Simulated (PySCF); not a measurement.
**Po⁴⁴⁺: ionisation energy**

Po⁴⁴⁺ [Kr] 4d4 (5D) → Po⁴⁵⁺ [Kr] 4d3 (4F), as a difference of total energies. Computed with PySCF 2.14 in an uncontracted even-tempered set (18 s from 5.2 bohr⁻², ratio 2.5; 14 p from 6.7 bohr⁻², ratio 2.5; 9 d from 6.7 bohr⁻², ratio 2.5; 4 f from 29 bohr⁻², ratio 2.7; 3 g from 43 bohr⁻², ratio 2.7), with the spin-free X2C one-electron Hamiltonian (Gaussian nucleus). Correlated levels: outer shells: [Ar] 3d10 frozen; virtual orbitals above 40 to 60 times the deepest correlated orbital energy dropped. The calculations carry no spin-orbit coupling.

| method | ionisation energy (eV) |
| --- | --- |
| UHF | 2264.0 |
| MP2 (outer shells) | 2264.1 |
| SCS-MP2 (outer shells) | 2263.8 |
| CCSD (outer shells) | 2264.0 |
| CCSD(T) (outer shells) | 2264.0 |

Spin-orbit coupling is strong in these open shells (close to jj coupling). The scalar numbers leave it out and a first-order estimate fails, so it can dominate the gap to the real levels.

Breit and QED terms and the two-electron picture change are absent.

For comparison: 2281 ± 4 eV (theoretical estimate listed by NIST; NIST Atomic Spectra Database, ionization energies).
